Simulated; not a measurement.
Input:
A basis named .json is the Basis Set Exchange file of that set.

Input:
```yaml
crystal:
  periodic: [false, false, false]
  atoms:
    - {symbol: Ta, position_ang: [0.00201461, 0.00147624, 0.02351490]}
    - {symbol: H, position_ang: [0.19356976, -1.58666482, -0.78495125]}
    - {symbol: H, position_ang: [-0.34063629, 1.47889920, -0.93163676]}
basis:
  gaussian:
    orbitals: def2-TZVPPD.json
    fitting: {mean_field: def2-universal-jkfit, correlation: def2-TZVPPD-RIFIT.json}
magnetization: {spin_polarized: true, initial_magnetization: 3}
correlation: {method: mp2, electrons: outside_noble_gas}
```

Predict the final energy.

-57.55592 Eh (RI-MP2/def2-TZVPPD). The basis has 93 functions.

The spin state was set by rule; other spins were not relaxed.
